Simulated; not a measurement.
Species: Ac60+. Configuration: [Ar] 3d10 4s1.

Calculated with a radial shooting solver on a logarithmic mesh with Libxc functionals: Dirac Kohn-Sham, LB94 model potential, spin-unpolarised, spherical densities, finite nucleus; Fermi nuclear charge, rms radius 5.6697 fm.

Energy parts (hartree):
part                   energy
kinetic            27868.3773
electron-nucleus  -53901.3376
Hartree             3619.9202
(The LB94 potential has no energy functional, so no total or exchange-correlation energy is given.)

Orbitals (lengths in bohr, moments of r in powers of bohr; r(max) is where P^2 peaks):
orbital,occ.,eigenvalue (hartree),<r>,r(max)
1s1/2,2,-4071.999,0.01431,0.008610
2s1/2,2,-860.0710,0.05922,0.05093
2p1/2,2,-835.2559,0.04808,0.03657
2p3/2,4,-714.2686,0.05784,0.04513
3s1/2,2,-307.7710,0.1517,0.1423
3p1/2,2,-296.5937,0.1423,0.1317
3p3/2,4,-267.8127,0.1588,0.1482
3d3/2,4,-250.1246,0.1366,0.1137
3d5/2,6,-244.0531,0.1415,0.1181
4s1/2,1,-154.6126,0.2971,0.2967

The highest occupied level is 4s1/2 at -4207.2 eV. The electron density at the nucleus is 4.831e+06 e/bohr^3. Summed over all electrons, <r^2> = 0.5743 bohr^2, which gives a Langevin (diamagnetic) susceptibility term of -0.455 x 10^-6 cm^3/mol. For comparison, the ionisation energy in NIST's Atomic Spectra Database is 4175 eV (semi-empirical). In exact Kohn-Sham theory the highest level is minus the ionisation energy, but local and semilocal functionals leave it too shallow, through self-interaction and a potential that decays too fast; potentials with the right tail come closer.

Beside tabulated values, note that spin-unpolarised runs miss the spin-polarisation part of the exchange energy of open shells.

The run behind this needed 0.07 s on one thread (processor not recorded).
